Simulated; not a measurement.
input.yaml

```yaml
crystal:
  periodic: [false, false, false]
  atoms:
    - { symbol: Si, position_ang: [-1.309244, -0.103322, 0.202982] }
    - { symbol: C, position_ang: [0.255522, 0.184926, -0.80592] }
    - { symbol: C, position_ang: [0.005826, 0.856066, -2.165082] }
    - { symbol: H, position_ang: [-1.351688, -1.460002, 0.797347] }
    - { symbol: H, position_ang: [-1.434601, 0.889423, 1.29812] }
    - { symbol: H, position_ang: [-2.503489, 0.031795, -0.670525] }
    - { symbol: H, position_ang: [1.160692, -0.589752, 1.261165] }
    - { symbol: As, position_ang: [1.141165, -1.472914, 2.476229] }
    - { symbol: H, position_ang: [0.945033, 0.803624, -0.229558] }
    - { symbol: H, position_ang: [0.759186, -0.771539, -0.96506] }
    - { symbol: H, position_ang: [0.943685, 1.021788, -2.698228] }
    - { symbol: H, position_ang: [-0.482253, 1.826696, -2.053521] }
    - { symbol: H, position_ang: [-0.632991, 0.243661, -2.803398] }
    - { symbol: H, position_ang: [0.150415, -0.630322, 3.240971] }
    - { symbol: H, position_ang: [2.352842, -0.830229, 3.114479] }
basis:
  gaussian: { orbitals: def2-SVP }
hamiltonian:
  xc: hf
relax:
  f_tol: 0.03
  max_steps: 50
```

Command:

```bash
$ dft run input.yaml --threads 2 --pin off --max-ram 3072MiB --backend cpu --events-out ev --progress --plain --runs-dir out
```

Hardware: 2 threads of Intel(R) Xeon(R) Platinum 8488C (Sapphire Rapids), with other jobs on the host.

Problem. Roughly how long does this run take, and how much memory?

Solution. 25 s, with a peak of 0.34 GiB, for 12 ionic steps.
